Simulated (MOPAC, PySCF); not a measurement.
C$_{4}$H$_{13}$InN$_{2}$, SMILES `C[N](C)[InH][N](C)C` (C–N–In–N torsion -170°, N–In–N–C torsion 9°), neutral singlet in the gas phase. 

Z-matrix (Å, degrees):
```
In
H 1 1.7097
N 1 2.0307 2 120.31
C 3 1.4393 1 126.24 2 -170.93
H 4 1.0987 3 111.65 1 5.13
H 4 1.1095 5 106.91 3 -122.27
H 4 1.1102 5 107.43 6 -113.89
C 3 1.4409 4 112.69 5 -175.79
H 8 1.1010 3 111.46 4 178.35
H 8 1.1097 9 107.20 3 122.80
H 8 1.1100 9 107.15 10 113.93
N 1 2.0307 2 120.27 9 173.58
C 12 1.4393 1 126.23 2 -170.89
H 13 1.0986 12 111.66 1 5.39
H 13 1.1094 14 106.90 5 -173.57
H 13 1.1102 14 107.43 15 -113.88
C 12 1.4409 13 112.69 14 -175.70
H 17 1.1010 12 111.46 13 178.32
H 17 1.1096 18 107.20 12 122.80
H 17 1.1100 18 107.15 19 113.93
```
Charge 0, spin multiplicity 1.

All levels are single points at this geometry (CAM-B3LYP-D3(BJ)/def2-SVP); Pople sets use spherical d functions. Orbital energies aren't observables, and empty levels follow the basis.

CAM-B3LYP-D3(BJ)/def2-TZVP in PySCF gives gap (eV) = 6.99.

Problem. Estimate the gap (eV) from each of these levels: B3LYP/LANL2DZ in PySCF; M06-2X/6-31G* (LANL2DZ on In) in PySCF; SVWN5/6-31G* (LANL2DZ on In) in PySCF; PM3 in MOPAC; PM6 in MOPAC.

Solution. 
```json
[
 {"level": "B3LYP/LANL2DZ in PySCF", "gap (eV)": "4.50"},
 {"level": "M06-2X/6-31G* (LANL2DZ on In) in PySCF", "gap (eV)": "6.64"},
 {"level": "SVWN5/6-31G* (LANL2DZ on In) in PySCF", "gap (eV)": "2.99"},
 {"level": "PM3 in MOPAC", "gap (eV)": "6.46"},
 {"level": "PM6 in MOPAC", "gap (eV)": "8.92"}
]
```
